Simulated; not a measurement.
The numbers below are computed, except where a source is named.
All-electron atom: the rutherfordium ion Rf2+ in [Rn] 5f14 7s2.

Code: a radial shooting solver on a logarithmic mesh with Libxc functionals. Model: scalar-relativistic Kohn-Sham, LDA (Slater exchange, Perdew-Wang correlation), spin-polarised, spherical densities, finite nucleus; Fermi nuclear charge, rms radius 5.95 fm (estimated from 0.836 A^(1/3) + 0.57 fm).

Energy parts (hartree):
| part | energy |
|---|---|
| total | -38441.9382 |
| kinetic | 48059.8311 |
| electron-nucleus | -99887.6626 |
| Hartree | 13959.8990 |
| exchange-correlation | -574.0057 |

Orbitals (lengths in bohr, moments of r in powers of bohr; r(max) is where P^2 peaks):
[
 {"orbital": "1s", "occ.": "2", "eigenvalue (hartree)": "-5789.910", "<r^2>": "0.0001814", "r(max)": "0.006359"},
 {"orbital": "2s", "occ.": "2", "eigenvalue (hartree)": "-1138.380", "<r^2>": "0.002663", "r(max)": "0.03950"},
 {"orbital": "2p", "occ.": "6", "eigenvalue (hartree)": "-897.6460", "<r^2>": "0.002578", "r(max)": "0.03522"},
 {"orbital": "3s", "occ.": "2", "eigenvalue (hartree)": "-298.8153", "<r^2>": "0.01715", "r(max)": "0.1130"},
 {"orbital": "3p", "occ.": "6", "eigenvalue (hartree)": "-233.7630", "<r^2>": "0.01950", "r(max)": "0.1191"},
 {"orbital": "3d", "occ.": "10", "eigenvalue (hartree)": "-187.7341", "<r^2>": "0.01646", "r(max)": "0.09803"},
 {"orbital": "4s", "occ.": "2", "eigenvalue (hartree)": "-81.90065", "<r^2>": "0.07727", "r(max)": "0.2504"},
 {"orbital": "4p", "occ.": "6", "eigenvalue (hartree)": "-60.76719", "<r^2>": "0.09399", "r(max)": "0.2741"},
 {"orbital": "4d", "occ.": "10", "eigenvalue (hartree)": "-43.23626", "<r^2>": "0.1014", "r(max)": "0.2765"},
 {"orbital": "4f", "occ.": "14", "eigenvalue (hartree)": "-25.95848", "<r^2>": "0.09410", "r(max)": "0.2348"},
 {"orbital": "5s", "occ.": "2", "eigenvalue (hartree)": "-19.94649", "<r^2>": "0.3081", "r(max)": "0.5048"},
 {"orbital": "5p", "occ.": "6", "eigenvalue (hartree)": "-13.05619", "<r^2>": "0.4036", "r(max)": "0.5693"},
 {"orbital": "5d", "occ.": "10", "eigenvalue (hartree)": "-6.92259", "<r^2>": "0.5376", "r(max)": "0.6317"},
 {"orbital": "6s", "occ.": "2", "eigenvalue (hartree)": "-3.54305", "<r^2>": "1.447", "r(max)": "1.045"},
 {"orbital": "6p", "occ.": "6", "eigenvalue (hartree)": "-1.92093", "<r^2>": "2.336", "r(max)": "1.278"},
 {"orbital": "5f", "occ.": "14", "eigenvalue (hartree)": "-1.34251", "<r^2>": "1.053", "r(max)": "0.7420"},
 {"orbital": "7s", "occ.": "2", "eigenvalue (hartree)": "-0.75936", "<r^2>": "8.799", "r(max)": "2.529"},
 {"orbital": "6d", "occ.": "0", "eigenvalue (hartree)": "-0.68434", "<r^2>": "5.691", "r(max)": "1.813"},
 {"orbital": "7p", "occ.": "0", "eigenvalue (hartree)": "-0.47472", "<r^2>": "15.24", "r(max)": "3.354"},
 {"orbital": "6f", "occ.": "0", "eigenvalue (hartree)": "-0.17805", "<r^2>": "36.55", "r(max)": "4.778"}
]

The highest occupied level is 7s at -20.663 eV. Summed over all electrons, <r^2> = 61.05 bohr^2, which gives a Langevin (diamagnetic) susceptibility term of -48.4 x 10^-6 cm^3/mol. The density falls to 0.001 e/bohr^3 at r = 4.23 bohr. For comparison, the ionisation energy in NIST's Atomic Spectra Database is 23.84 eV (theoretical). In exact Kohn-Sham theory the highest level is minus the ionisation energy, but local and semilocal functionals leave it too shallow, through self-interaction and a potential that decays too fast; potentials with the right tail come closer.

Beside tabulated values, note that scalar-relativistic runs lack spin-orbit coupling.

Run time: the calculation behind this took 0.41 s of wall time on one thread (processor not recorded).
